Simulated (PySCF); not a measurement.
**Assignment exercise: C7H10O2Si**

Atoms are numbered as in `[CH3:1][O:2][SiH2:3][O:4][c:5]1[cH:6][cH:7][cH:8][cH:9][cH:10]1` (H(Xn): hydrogen on atom n).

Method: geometry: PBE0-D3(BJ)/def2-SVP, HF/pcSseg-1 with gauge-including orbitals, in PySCF (one averaged value for each set of equivalent atoms, relativity neglected, single conformer, no solvent model).

Shifts are taken against calculated references (same method and geometry level): $^{13}$C, $^{1}$H against TMS.

Problem. Assign these signals to the numbered atoms. $^{13}$C{$^{1}$H} NMR (computed): δ 162.8, 139.7, 126.5, 122.7, 48.3.

Solution. 
| δ (ppm) | atoms | environment | reason |
| --- | --- | --- | --- |
| 162.8 | C5 | aromatic carbon bearing oxygen | the electronegative substituent deshields the carbon that carries it |
| 139.7 | C7/C9 | aromatic CH | the aromatic region |
| 126.5 | C8 | aromatic CH | – |
| 122.7 | C6/C10 | aromatic CH | – |
| 48.3 | C1 | methyl carbon bonded to O | the inductive effect lowers its shielding |

Problem. Assign these signals to the numbered atoms. $^{1}$H NMR (400 MHz, computed): δ 7.54 (m, 2H), 7.07 (t, 1H), 6.93 (d, 2H), 4.44 (s, 2H), 3.63 (s, 3H).

Solution. 
```tsv
δ (ppm)	atoms	environment	reason
7.54	H(C7)/H(C9)	hydrogen on an aromatic CH	the ring current deshields protons in the ring plane
7.07	H(C8)	hydrogen on an aromatic CH	–
6.93	H(C6)/H(C10)	hydrogen on an aromatic CH	–
4.44	H(Si3)	hydrogen on a silicon bonded to 2 O	–
3.63	H(C1)	hydrogen on a methyl carbon bonded to O	its carbon carries O, an electronegative neighbour
```

Shifts are as computed. Against solution values, carbons near 30 ppm lie about -0 ppm off and those near 130 ppm about +7 ppm. Of 1211 compounds with measured shifts, 218 miss one by over three times the rms of a fit or turn the order of signals round; such compounds aren't used in these exercises. Multiplicities follow the n + 1 count of equivalent neighbours, as no J values were calculated; m marks all less simple cases, F and P coupling included.

Timing: the HF/pcSseg-1 NMR shielding run behind this (20 atoms in its input) took 17 s of wall time on one thread of Intel Xeon 6975P-C, with a peak memory of 1.2 GiB. The host was shared, so the time is rough.
